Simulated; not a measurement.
All-electron atom: Pb3+ in [Xe] 4f14 5d10 7s1 (not the ground configuration). All-electron calculation, scalar-relativistic Kohn-Sham, BLYP, spin-polarised, spherical densities, finite nucleus; open shells are filled with parallel spins first (spin-orbit coupling, left out, can overturn this in heavy ions); Fermi nuclear charge, rms radius 5.5012 fm. Program: a radial shooting solver on a logarithmic mesh with Libxc functionals.

Unscreened Slater integrals over Kohn-Sham orbitals (hartree). They are taken over the spin-up orbitals. Empty in this configuration: 6s.

integral       value
F0(7s,7s)    0.21242
F0(7s,5d)    0.27340
G2(7s,5d)   0.016663
F0(7s,5p)    0.27868
G1(7s,5p)  0.0091616
F0(7s,4f)    0.28809
G3(7s,4f)  0.0043420
F0(7s,6s)    0.25829
G0(7s,6s)   0.015994
F0(5d,5d)    0.71351
F2(5d,5d)    0.37481
F4(5d,5d)    0.25076
F0(5d,5p)    0.79603
F2(5d,5p)    0.40321
G1(5d,5p)    0.49162
G3(5d,5p)    0.30624
F0(5d,4f)    0.91698
F2(5d,4f)    0.22277
F4(5d,4f)    0.10461
G1(5d,4f)   0.067646
G3(5d,4f)   0.066734
G5(5d,4f)   0.054308
F0(5d,6s)    0.51433
G2(5d,6s)    0.11311
F0(5p,5p)    0.92235
F2(5p,5p)    0.49771
F0(5p,4f)     1.1383
F2(5p,4f)    0.35157
G2(5p,4f)    0.12396
G4(5p,4f)    0.10784
F0(5p,6s)    0.53736
G1(5p,6s)   0.045196
F0(4f,4f)     2.0100
F2(4f,4f)     1.0104
F4(4f,4f)    0.64623
F6(4f,4f)    0.46860
F0(4f,6s)    0.57602
G3(4f,6s)   0.018234
F0(6s,6s)    0.43990

Run time: the run behind this took 0.38 s (wall time) on one thread (processor not recorded).
